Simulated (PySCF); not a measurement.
C2H6GeS2.
Geometry (PBE0-D3(BJ)/def2-SVP, Å), atoms numbered from 1 in this order:
```
atom  x, y, z in Å
C1    -1.3266   -0.8224    0.0746
C2    -0.6185    0.3413   -0.5312
S3    -0.9989    0.9999   -1.9662
Ge4    0.9281    1.0599    0.4597
S5     2.4945   -0.5316    0.4756
H6    -0.6007   -1.6237    0.2974
H7    -1.7670   -0.5301    1.0444
H8    -2.1174   -1.2052   -0.5855
H9     1.4253    2.3423   -0.2181
H10    0.6012    1.2631    1.9524
H11    2.6463   -0.5304   -0.8677
```

Jobs on this species (11 atoms, 82 electrons) with PySCF (density fitting). Hardware of each: an Arm Neoverse V1 with one thread (shared host). Other jobs ran on the host; a repeat could differ by tens of per cent or more.

Task: Rank these jobs by wall time, shortest first.
A. PBE0/cc-pVDZ; shieldings, charges and field gradients; 121 basis functions
B. PBE0/STO-3G; shieldings, charges and field gradients; 52 basis functions
C. PBE0/def2-TZVP; shieldings, charges and field gradients; 220 basis functions

Result: B (4.6 s), A (14 s), C (29 s).

All jobs:

```json
{"level and settings": "PBE0/STO-3G", "work": "shieldings, charges and field gradients", "basis functions": "52", "SCF cycles": "12", "wall time": "4.6 s"}
{"level and settings": "PBE0/6-31G*", "work": "shieldings, charges and field gradients", "basis functions": "108", "SCF cycles": "12", "wall time": "11 s"}
{"level and settings": "PBE0/cc-pVDZ", "work": "shieldings, charges and field gradients", "basis functions": "121", "SCF cycles": "12", "wall time": "14 s"}
{"level and settings": "OPBE/pcSseg-1", "work": "shieldings", "basis functions": "153", "SCF cycles": "13", "wall time": "20 s"}
{"level and settings": "CAM-B3LYP/pcSseg-1", "work": "shieldings", "basis functions": "153", "SCF cycles": "13", "wall time": "20 s"}
{"level and settings": "B97-D/pcSseg-1", "work": "shieldings", "basis functions": "153", "SCF cycles": "14", "wall time": "21 s"}
{"level and settings": "wB97X-D/pcSseg-1", "work": "shieldings", "basis functions": "153", "SCF cycles": "15", "wall time": "21 s"}
{"level and settings": "BP86/pcSseg-1", "work": "shieldings", "basis functions": "153", "SCF cycles": "14", "wall time": "21 s"}
{"level and settings": "PBE0/def2-TZVP", "work": "shieldings, charges and field gradients", "basis functions": "220", "SCF cycles": "12", "wall time": "29 s"}
```

Task: What do all jobs in the table cost together?

Result: About 2.7 min; the longest takes about 18 % of that, and about 6.3 times as long as the shortest.
